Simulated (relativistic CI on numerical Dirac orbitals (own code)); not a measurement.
Radial parameters of Ds LXXXVI

Calculated at this level of theory: Dirac-Coulomb-Breit CI, KLI orbitals optimised for each configuration, model QED (radiative potential, 1s self-energy scaled to tabulated hydrogen-like ionisation energies), unscaled Slater integrals (own radial code, finite nucleus).

Slater integrals F^k, G^k are unscaled and averaged over j, outside the closed core [Ne]; ζ comes from projecting the Hamiltonian with its Breit term on Σ l·s of the shell.

- 3s²3p⁶3d⁷: F^2(3d,3d) = 967130, F^4(3d,3d) = 624110, ζ(3d) = 1.4458e+06 cm⁻¹; <r>(3d) = 0.1052, <r^2>(3d) = 0.01284 (bohr units).
- 3s²3p⁵3d⁸: ζ(3p) = 1.3494e+07, F^2(3d,3d) = 966530, F^4(3d,3d) = 623690, F^2(3p,3d) = 851540, G^1(3p,3d) = 914810, G^3(3p,3d) = 604310, ζ(3d) = 1.4399e+06 cm⁻¹; <r>(3p) = 0.113, <r^2>(3p) = 0.01503, <r>(3d) = 0.1053, <r^2>(3d) = 0.01286 (bohr units).
- 3s²3p⁴3d⁹: F^2(3p,3p) = 829750, ζ(3p) = 1.3496e+07, F^2(3p,3d) = 851280, G^1(3p,3d) = 914890, G^3(3p,3d) = 604250, ζ(3d) = 1.4339e+06 cm⁻¹; <r>(3p) = 0.113, <r^2>(3p) = 0.01504, <r>(3d) = 0.1053, <r^2>(3d) = 0.01287 (bohr units).

(1) Give the Racah parameters of the d shell in 3s²3p⁶3d⁷.

Averages of the first 10 configurations, taken without configuration mixing, which lowers the lowest level and can move excited configurations by several eV; other configurations of the list can lie among them:

```tsv
Configuration	Parity	States	Average energy above the lowest level (eV)
3s²3p⁶3d⁷	even	120	558.6
3s²3p⁵3d⁸	odd	270	2276.7
3s²3p⁴3d⁹	even	150	4008.7
3s3p⁶3d⁸	even	90	4400.6
3p⁶3d⁹	even	10	8262.0
3s3p⁵3d⁹	odd	120	6115.8
3s²3p⁶3d⁶4s	even	420	4810.8
3s²3p⁶3d⁶4p	odd	1260	5621.9
3s²3p⁶3d⁶4d	even	2100	6287.6
3s²3p⁴3d⁸4s	even	1350	8233.9
```

Results:

(1) B = F²/49 − 5F⁴/441 = 12661 cm⁻¹ and C = 35F⁴/441 = 49532 cm⁻¹.

The run behind this took 1.1 s on one thread (processor not recorded).
